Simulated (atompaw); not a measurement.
# indium (In): PAW (atompaw) pseudisation with PBEsol, scalar-relativistic reference atom.

Input for atompaw 4.2.0.5:

```
In 49
GGA-PBESOL scalarrelativistic loggrid 1500 logderivrange -3 5 201
5 5 4 0 0 0
5 1 1
0 0 0
c
c
c
c
v
c
c
c
v
c
v
2
2.60 2.60 2.35 1.55
y
0.1
n
y
2.8
n
y
0.7
n
custom polynom2 7 10 vanderbiltortho sinc
bessel
2.60
2.60
2.10
2.10
2.60
2.60
PWSCFOUT
UPFDX 0.0125d0 UPFXMIN -7.d0 UPFZMESH 49.d0
END
```

Command:

```bash
atompaw < In.input > In.log
```

Output (summary file):

```
Completed calculations for In (AE)

 Exchange-correlation type: GGA, Perdew-Burke-Ernzerhof modified (PBEsol)

 Radial integration grid is logarithmic
 r0 =   1.7725997E-04 h =   8.6857385E-03   n =      1500 rmax =   8.0000000E+01

 Scalar relativistic calculation

 AEatom converged in  32 iterations
   nz     =  49.00
   delta  =       3.070959994154E-17

 All Electron Orbital energies:
  n  l      occupancy      energy
  1  0      2.0000000E+00 -2.0388153E+03
  2  0      2.0000000E+00 -3.0528823E+02
  3  0      2.0000000E+00 -5.7912206E+01
  4  0      2.0000000E+00 -8.7835244E+00
  5  0      2.0000000E+00 -6.0678872E-01
  2  1      6.0000000E+00 -2.7405965E+02
  3  1      6.0000000E+00 -4.7687378E+01
  4  1      6.0000000E+00 -5.7342776E+00
  5  1      1.0000000E+00 -1.8513019E-01
  3  2      1.0000000E+01 -3.1802158E+01
  4  2      1.0000000E+01 -1.3664223E+00

 Total energy
   Total                    :   -11757.91864702931525

 ---
 Completed calculations for In (SC)

 Exchange-correlation type: GGA, Perdew-Burke-Ernzerhof modified (PBEsol)

 Radial integration grid is logarithmic
 r0 =   1.7725997E-04 h =   8.6857385E-03   n =      1500 rmax =   8.0000000E+01

 Scalar relativistic calculation

 SCatom converged in   3 iterations
   nz     =  49.00
   delta  =       4.466206772123E-17

 Valence Electron Orbital energies:
  n  l      occupancy      energy
   5  0      2.0000000E+00 -6.0678872E-01
   5  1      1.0000000E+00 -1.8513019E-01
   4  2      1.0000000E+01 -1.3664223E+00

 Total energy
   Total                    :   -11757.91864702933890
   Valence                  :     -405.18836800343018

 PAW parameters:
       lmax =            2
         rc =    2.6111219635890541
        irc =         1106
   rc_shape =    2.6111219635890541
    rc_vloc =    2.3526531245528131
    rc_core =    1.5505182939193762
   Vloc: truncated form - Vps(r)=A.sin(qr)/r for r<rc
   Projector type: improved polynomial pseudization + Vanderbilt ortho.
   Sinc^2 compensation charge shape zeroed at rc

 Number of basis functions     6
 No.   n  nodes  l      Energy         Cp coeff         Occ
  1    5    4    0   -0.6067887E+00  0.1267625E+03  0.2000000E+01
  2  999    5    0    0.1000000E+00  0.1240072E+02  0.0000000E+00
  3    5    3    1   -0.1851302E+00 -0.1086310E+03  0.1000000E+01
  4  999    4    1    0.2800000E+01 -0.4475874E+00  0.0000000E+00
  5    4    1    2   -0.1366422E+01  0.1600484E+02  0.1000000E+02
  6  999    2    2    0.7000000E+00 -0.1167123E+02  0.0000000E+00

 Eigenvalues of overlap operator (in the basis of projectors):
    1        7.78638079E-02
    2        2.13748750E-01
    3        2.67659044E+00
    4        7.13467496E+01
    5        2.24397712E+02
    6        7.74307243E+04

 Orbital leakage outside PAW augmentation regions
   orb  is_core?  %out_of_sphere
   1 0    T           0.00
   2 0    T          -0.00
   3 0    T           0.00
   4 0    T           0.01
   5 0    F          43.60
   2 1    T           0.00
   3 1    T           0.00
   4 1    T           0.04
   5 1    F          74.28
   3 2    T           0.00
   4 2    F           1.81

 Summary of PAW energies
   Total valence energy     :   -405.18844769332020
   Smooth energy            :     -0.75422580475383
   One center               :   -404.43422188856636
   Smooth kinetic           :      3.48473807518895
   Vloc energy              :      0.32238560951339
   Smooth exch-corr         :     -6.13537660258495
   One-center xc            :   -307.44635228537180
```

The run took about 6.7 s on one core of a shared server CPU.
